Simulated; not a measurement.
The numbers below are computed, except where a source is named.
Bi3+, configuration [Xe] 4f14 5d8 6s2 6p2 (not the ground configuration). Level of theory: Dirac Kohn-Sham, PBE, spin-unpolarised, spherical densities, point nucleus; open shells are shared between the two j in proportion to 2j + 1 (a radial shooting solver on a logarithmic mesh with Libxc functionals).

X-ray form factor f0, the Fourier transform of the density (f0(0) = 80):

| sin(theta)/lambda (1/angstrom) | f0 (electrons) |
|---|---|
| 0.05 | 79.140 |
| 0.1 | 76.777 |
| 0.15 | 73.431 |
| 0.2 | 69.653 |
| 0.25 | 65.835 |
| 0.3 | 62.175 |
| 0.4 | 55.534 |
| 0.5 | 49.777 |
| 0.6 | 44.817 |
| 0.8 | 36.872 |
| 1 | 30.750 |
| 1.25 | 24.795 |
| 1.5 | 20.456 |
| 2 | 15.529 |

Timing: the run behind this took 0.21 s of wall time on one thread (processor not recorded).
